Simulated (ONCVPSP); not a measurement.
Before and after: ONCV potential for neptunium (Np)

neptunium (Np), optimised norm-conserving Vanderbilt (ONCV), made with ONCVPSP 4.0.1 (PBE, scalar-relativistic). Core [Xe] 4f14 5d10 6s2, reference 5f4 6p6 6d1 7s2. Waves: 7s: rc 3.05 bohr, ncon 3, nbas 7, qcut 1.9 1/bohr, 1 projector; 6p: rc 2.40 bohr, ncon 3, nbas 7, qcut 6.3 1/bohr, 2 projectors, debl 3.5 Ha; 6d: rc 3.20 bohr, ncon 4, nbas 9, qcut 3.9 1/bohr, 1 projector; 5f: rc 1.15 bohr, ncon 4, nbas 7, qcut 8.7 1/bohr, 3 projectors, debl 2.7 Ha. Local part: polynomial inside 1.00 bohr (lpopt 5, dvloc0 1 Ha). Core correction: Teter function, fcfact 5.25, rcfact 1.25.

Change: local potential polynomial inside 1.00 bohr (lpopt 5, dvloc0 5.5 Ha).

Cutoffs: the cutoffs (Ha) at which the residual kinetic energy of the hardest occupied pseudo-wave falls to 1 and 0.1 mHa per electron; they do not see the model core or the augmentation charge, which bear on the density cutoff. Errors are all-electron minus pseudo energies relative to the spin-unpolarised reference configuration.

Question: Predict the effect on cutoff, ghosts and configuration errors.

Answer: The potential gets neither clearly harder nor softer (138 Ha and 160 Ha → 138 Ha and 160 Ha); the bound ghosts move from d, p, s to d, f, p, s; of the 3 tests that both files solve, the error grows in 2 and shrinks in 0 by more than 15 % and 0.3 meV (median size 4.2 → 5.5 meV). In the separable form a ghost depends on how the local part lies against the semilocal potential of the channel, so the choice of the local part can create or remove one.

```csv
quantity,base,changed
"cutoff, loose",138 Ha,138 Ha
"cutoff, tight",160 Ha,160 Ha
bound ghosts,"s, p, d","s, p, d, f"
GHOST(+) flags under 300 eV,none,none
tests with a reliable result,3 of 4,3 of 4
"error for 5f4 6p6 6d1 7s1, meV [ΔE 6.82 eV]",-4.2,-5.0
"error for 5f4 6p6 6d1 7s0, meV [ΔE 19.07 eV]",-20,-21
"error for 5f4 6p6 6d1 7s1 7p1, meV [ΔE 3.28 eV]",-4.1,-5.5
s: phases at 3.09 bohr within 0.05 rad from the reference energy up to (Ha; the scan ends near 5),0.2,0.4
p: phases at 2.43 bohr within 0.05 rad from the reference energy up to (Ha; the scan ends near 5),to the end of the scan,to the end of the scan
d: phases at 3.24 bohr within 0.05 rad from the reference energy up to (Ha; the scan ends near 5),1.0,1.0
f: phases at 1.17 bohr within 0.05 rad from the reference energy up to (Ha; the scan ends near 5),to the end of the scan,to the end of the scan
"rms error of d²Exc/dni dnj with the model core, mHa",2.08,2.08
```

 A true bound ghost makes a file unfit for plane-wave use even where its test errors are small: the radial tests pick states by their node count and pass the ghost by.

The phases are scanned on a grid, which can step over a narrow ghost, so a range of agreement may be shorter than given.

Run times: of two timed runs behind this, the shorter needed 4.8 s of wall time and the longer 4.9 s, on one thread (processor not recorded).
